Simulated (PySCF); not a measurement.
Bonds: Pd1-C2, Pd1-C3, Pd1-C4, Pd1-C5, Pd1-C6, Pd1-Br12, Pd1-P13, C2-C3, C2-C6, C3-C4, C4-C5, C5-C6. C2 carries H7; C3 carries H8; C4 carries H9; C5 carries H10; C6 carries H11; P13 carries H14, H15, H16.

Geometry: PBE0-D3(BJ)/def2-SVP; GIAO shifts from PySCF, gas phase, scalar relativity only through the core potential, averaged over equivalent atoms.

At KT2/pcSseg-1 (def2-TZVP on Pd) (230 basis functions, 2 min wall time on 1 thread of an Arm Neoverse N1, shared host):
```
           atoms  δ (ppm)
  C2/C3/C4/C5/C6     96.2
H7/H8/H9/H10/H11     5.59
     H14/H15/H16     4.38
            Br12   -655.2
             P13   -149.5
```

δ = σ(ref) − σ, references computed at the same level: $^{13}$C (σ = 183.22 ppm) and $^{1}$H (σ = 31.18 ppm) against TMS; $^{79}$Br (σ = 2576.58 ppm) vs HBr; $^{31}$P (σ = 325.43 ppm) against H3PO4.

**Question.** Estimate the result of repeating the calculation with PBE0/pcSseg-1 (def2-TZVP on Pd).

**Answer.** 
| atoms | δ at PBE0/pcSseg-1 (def2-TZVP on Pd) | change |
| --- | --- | --- |
| C2/C3/C4/C5/C6 | 103.5 | +7.3 |
| H7/H8/H9/H10/H11 | 5.65 | +0.06 |
| H14/H15/H16 | 4.21 | -0.17 |
| Br12 | -875.9 | -220.7 |
| P13 | -144.2 | +5.3 |

References, each an isolated molecule treated in the same way: $^{13}$C (184.41 ppm) and $^{1}$H (31.27 ppm) vs TMS; $^{79}$Br (2584.45 ppm) against HBr; H3PO4 for $^{31}$P (310.13 ppm).

The largest change is at Br12 (bromine bonded to Pd). Cost: 230 basis functions, 2.2 min wall time on 1 thread of an Arm Neoverse N1, shared host.

Pd is described by an effective core potential, so it has no shielding of its own here; spin–orbit effects on the atoms bonded to it, which can be large, are absent, and the values of these neighbours are rough. Relativistic effects, spin–orbit coupling among them, are left out; they matter for Br and for the light atoms bonded to it. Experimental scales use liquid or dissolved standards, which lie at an offset from isolated H3PO4.
